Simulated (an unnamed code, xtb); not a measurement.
# Relative energy of two isomers of C2H8N2Sn

Structure I is `C[NH][Sn][NH]C`, a singlet and structure II is `CC[NH][Sn][NH2]`, a singlet. Both are isolated molecules in the gas phase, relaxed with PBE0-D4/def2-SVP; the shapes shown needn't be the lowest conformers.

I (Å):

```csv
atom,x (Å),y (Å),z (Å)
C,-2.5565,-2.3241,-2.3721
C,-0.1992,-0.6085,1.3002
N,-1.6379,-1.7276,-1.4412
N,0.2924,-0.0098,0.0895
Sn,-0.2805,-0.2583,-1.8604
H,-3.6188,-2.1746,-2.0952
H,-2.4310,-1.8783,-3.3736
H,-2.4071,-3.4149,-2.4934
H,-1.6966,-2.1274,-0.5095
H,1.0945,0.5932,0.2441
H,-0.2328,0.1133,2.1368
H,-1.2343,-0.9632,1.1626
H,0.3958,-1.4774,1.6492
```

II (Å):

```yaml
atoms:
  - { symbol: C, position_ang: [1.5496, -0.5823, 0.2922] }
  - { symbol: C, position_ang: [1.4204, 0.8050, -0.3287] }
  - { symbol: N, position_ang: [1.4711, 1.8875, 0.6217] }
  - { symbol: N, position_ang: [-1.4928, 1.5746, 0.8934] }
  - { symbol: Sn, position_ang: [-0.0409, 2.7578, 1.6930] }
  - { symbol: H, position_ang: [0.7319, -0.7617, 1.0081] }
  - { symbol: H, position_ang: [1.5179, -1.3739, -0.4745] }
  - { symbol: H, position_ang: [2.4999, -0.6791, 0.8411] }
  - { symbol: H, position_ang: [2.2082, 0.9352, -1.0950] }
  - { symbol: H, position_ang: [0.4686, 0.8633, -0.8871] }
  - { symbol: H, position_ang: [2.4188, 2.1451, 0.8808] }
  - { symbol: H, position_ang: [-2.4778, 1.7194, 1.0860] }
  - { symbol: H, position_ang: [-1.3601, 0.8133, 0.2356] }
```

Estimate E(II) − E(I) at the level CCSD(T)/def2-SVP + ΔMP2/def2-TZVPP.

Calculated at CCSD(T)/def2-SVP + ΔMP2/def2-TZVPP: E(II) − E(I) = −11.9 kcal/mol, so structure II lies lower.

The same difference at several levels:

```
                             level          geometry  E(II) − E(I) (kcal/mol)  departure from the last row (kcal/mol)  job, with rough time for the two
                  PBE0-D4/def2-SVP  PBE0-D4/def2-SVP                      −9.4                                    +2.5             optimisation, 1.8 min
                       HF/def2-SVP  PBE0-D4/def2-SVP                      −9.4                                    +2.5           part of the CCSD(T) run
                      MP2/def2-SVP  PBE0-D4/def2-SVP                     −10.8                                    +1.1           part of the CCSD(T) run
                  CCSD(T)/def2-SVP  PBE0-D4/def2-SVP                     −10.0                                    +1.9                      single point
CCSD(T)/def2-SVP + ΔMP2/def2-TZVPP  PBE0-D4/def2-SVP                     −11.9                                                     single point, 1.8 min
```

As drawn, II has 1 C–C, 1 N–H in place of 1 C–N, 1 C–H.

The levels shown agree on the order. The largest departure from CCSD(T)/def2-SVP + ΔMP2/def2-TZVPP is that of HF/def2-SVP, 2.5 kcal/mol. Levels run at GFN2-xTB geometries aren't shown. The last row adds to CCSD(T) the change of the MP2 difference between the two basis sets, here −1.9 kcal/mol.

With thermal terms from frequencies at re-optimised GFN2-xTB minima (ideal gas, soft modes damped towards free rotors, one conformer each, 298.15 K, 1 atm): the zero-point term adds −0.1 kcal/mol; ΔH is −12.1 and ΔG −11.5 kcal/mol.

The correlated steps freeze 8 core orbitals; the filled d shell of Sn is correlated, in a basis made for valence electrons. Atoms past krypton carry core potentials in the def2 sets and no spin–orbit term is included. Programs: unnamed code, xtb 6.7.1; the last row on 2 threads of Arm Neoverse V1 on a shared host.
